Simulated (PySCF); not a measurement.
cis-Zr(SMe2)2F4, C₄H₁₂F₄S₂Zr (singlet state).
SMILES: `C[S](C)->[Zr]([F])([F])([F])([F])<-[S](C)C`

The closed-shell ground state was solved at several levels (PySCF, density fitting, gas phase). Isolated species at its PBE0-D3(BJ)/def2-SVP geometry, gas phase. Atoms past krypton carry effective core potentials; spin–orbit coupling is left out.

```tsv
level	basis functions	HOMO (eV)	LUMO (eV)	gap (eV)	dipole (D)
CAM-B3LYP/def2-SVPD	356	-8.94	0.30	9.24	2.81
PBE0/pcSseg-1 (def2-TZVP on Zr)	284	-7.66	-0.81	6.85	2.66
```

**Question.** Estimate the row for KT2/pcSseg-1 (def2-TZVP on Zr), a basis of 284 functions; the other rows only guide the guess.

**Answer.** HOMO -6.45 eV, LUMO -1.88 eV, gap 4.57 eV, dipole 2.63 D.

**Question.** Over all these levels, which gives the widest orbital gap and which the narrowest?

**Answer.** CAM-B3LYP/def2-SVPD (range-separated hybrid) has the widest, 9.24 eV, and KT2/pcSseg-1 (def2-TZVP on Zr) (GGA) the narrowest, 4.57 eV. Functional and basis both differ between the two, so the spread mixes both effects.

**Question.** How far do the dipole and the HOMO energy spread over the levels?

**Answer.** The dipole runs from 2.63 to 2.81 D (mean 2.70 D) and the HOMO from -8.94 to -6.45 eV.

Wall time of the runs with 23 atoms in the input: KT2/pcSseg-1 Zr:def2-TZVP NMR shielding, 55 s; PBE0/pcSseg-1 Zr:def2-TZVP NMR shielding, 60 s; TDDFT CAM-B3LYP/def2-SVPD, 2 min. They ran on 2 threads of Intel Xeon 6975P-C. Each time covers all that its run computed. The hosts were shared, so the times are rough.
